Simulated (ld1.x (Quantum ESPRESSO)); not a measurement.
Scattering properties, TM potential for silver (Ag)

silver (Ag), norm-conserving Troullier–Martins (Kleinman–Bylander form), made with ld1.x (Quantum ESPRESSO) 7.5 (PBEsol, scalar-relativistic). Core [Kr], reference 4d10 5s0.5 5p0.5. Waves: 5s (bound): rc 2.00 bohr; 4d (bound): rc 1.20 bohr; 5p (bound): rc 3.40 bohr. Local part: the p channel. Core correction: none.

The phase is arctan(r·u′/u) with u = r·R(r), unwrapped; energies in Ry, scanned from -3 to 5 Ry. A pole is an energy at which the radial function vanishes at the test radius. The pseudo phase is shifted by a multiple of π to meet the all-electron one at the reference energy, and phase errors are pseudo minus all-electron; the curves can meet again beyond the range given. Levels narrower than the energy grid can be missing from the lists of poles.

```json
{"channel": "s", "radius (bohr)": "3.69", "reference energy (Ry)": "-0.38", "poles, all-electron": "0.08, 3.83", "poles, pseudo": "0.06, 1.36", "unbroken range about the reference energy with phases within 0.05 rad": "below 0.5", "phase error 1 Ry above the reference energy (rad)": "-0.094"}
{"channel": "p", "radius (bohr)": "3.69", "reference energy (Ry)": "-0.09", "poles, all-electron": "0.79, 4.72", "poles, pseudo": "0.76, 3.90", "unbroken range about the reference energy with phases within 0.05 rad": "below 1.6", "phase error 1 Ry above the reference energy (rad)": "-0.011"}
{"channel": "d", "radius (bohr)": "3.69", "reference energy (Ry)": "-0.63", "poles, all-electron": "-0.59, 2.13", "poles, pseudo": "-0.59, 2.56", "unbroken range about the reference energy with phases within 0.05 rad": "below 0.3", "phase error 1 Ry above the reference energy (rad)": "+0.057"}
```

Phases in the s channel:

```
E (Ry)  all-electron  pseudo
 -3.00         1.401   1.401
 -2.76         1.392   1.392
 -2.52         1.382   1.381
 -2.28         1.369   1.369
 -2.04         1.353   1.353
 -1.80         1.333   1.332
 -1.56         1.305   1.304
 -1.32         1.263   1.262
 -1.08         1.193   1.191
 -0.84         1.042   1.038
 -0.60         0.495   0.488
 -0.36        -0.998  -0.998
 -0.12        -1.443  -1.448
  0.12        -1.587  -1.600
  0.36        -1.671  -1.701
  0.60        -1.740  -1.825
  0.84        -1.816  -2.226
  1.08        -1.924  -4.346
  1.32        -2.119  -4.690
  1.56        -2.598  -4.807
  1.80        -3.584  -4.901
  2.04        -4.174  -5.020
  2.28        -4.399  -5.237
  2.52        -4.510  -5.808
  2.76        -4.575  -6.864
  3.00        -4.620  -7.364
  3.24        -4.653  -7.554
  3.48        -4.680  -7.649
  3.72        -4.703  -7.706
  3.96        -4.723  -7.746
  4.20        -4.743  -7.775
  4.44        -4.762  -7.798
  4.68        -4.783  -7.818
  4.92        -4.806  -7.835
```

Run time: the calculation behind this took 4.1 s on one thread (processor not recorded).
